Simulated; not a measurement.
trans-Co(H2O)2(malonaldehydate)2 (C₆H₁₀CoO₆). Total charge 0; quartet. Geometry PBE-D4/def2-SVP; atoms count from 1.

```csv
atom,x (Å),y (Å),z (Å)
C1,-2.225,-1.909,0.058
C2,-3.120,-0.948,0.571
C3,-2.826,0.430,0.652
C4,2.224,1.909,-0.057
C5,3.121,0.947,-0.567
C6,2.827,-0.430,-0.649
Co7,-0.001,0.000,-0.002
O8,-0.346,0.458,-2.128
O9,0.345,-0.457,2.124
O10,-1.036,-1.707,-0.355
O11,-1.732,1.000,0.333
O12,1.034,1.707,0.351
O13,1.732,-1.000,-0.334
H14,-1.118,1.040,-1.974
H15,-0.753,-0.405,-2.349
H16,0.751,0.407,2.343
H17,1.119,-1.037,1.969
H18,-2.601,-2.961,-0.015
H19,-4.122,-1.283,0.878
H20,-3.646,1.100,1.015
H21,2.600,2.961,0.016
H22,4.124,1.282,-0.871
H23,3.648,-1.101,-1.009
```

Single mean-field runs in def2-TZVP are fitted with def2-universal-jkfit. Another isomer (quartet) lies 0.14 eV lower at PBE0-D4/def2-TZVP; other spin states weren't run for this one.

(1) Estimate the Mulliken populations from the PBE0/def2-TZVP orbitals of the program.

(2) Where does the spin sit?

(3) And the Mayer bond orders between heavy atoms (over 0.3)?

Answers

(1) 
```csv
atom,charge (e),spin (α − β),d electrons
C1,0.14,-0.01,–
C2,-0.24,0.01,–
C3,0.14,-0.01,–
C4,0.14,-0.01,–
C5,-0.24,0.01,–
C6,0.14,-0.01,–
Co7,0.62,2.77,7.43
O8,-0.55,0.02,–
O9,-0.55,0.02,–
O10,-0.42,0.04,–
O11,-0.42,0.04,–
O12,-0.42,0.04,–
O13,-0.42,0.04,–
H14,0.36,0.00,–
H15,0.36,0.00,–
H16,0.36,0.00,–
H17,0.36,0.00,–
H18,0.10,0.01,–
H19,0.13,0.00,–
H20,0.10,0.01,–
H21,0.10,0.01,–
H22,0.13,0.00,–
H23,0.10,0.01,–
```
Mulliken values depend strongly on the basis.

(2) Summed by element: C -0.01, Co 2.77, O 0.21, H 0.03, of 3 unpaired in all. Largest on single atoms: Co7 2.77, O10 0.04, O12 0.04.

(3) Co7–O10 0.42 (2.03 Å); Co7–O11 0.42 (2.03 Å); Co7–O12 0.42 (2.03 Å); Co7–O13 0.42 (2.03 Å); C1–C2 1.35 (1.41 Å); C1–O10 1.54 (1.27 Å); C2–C3 1.36 (1.41 Å); C3–O11 1.54 (1.27 Å); C4–C5 1.35 (1.41 Å); C4–O12 1.54 (1.27 Å); C5–C6 1.36 (1.41 Å); C6–O13 1.54 (1.27 Å).
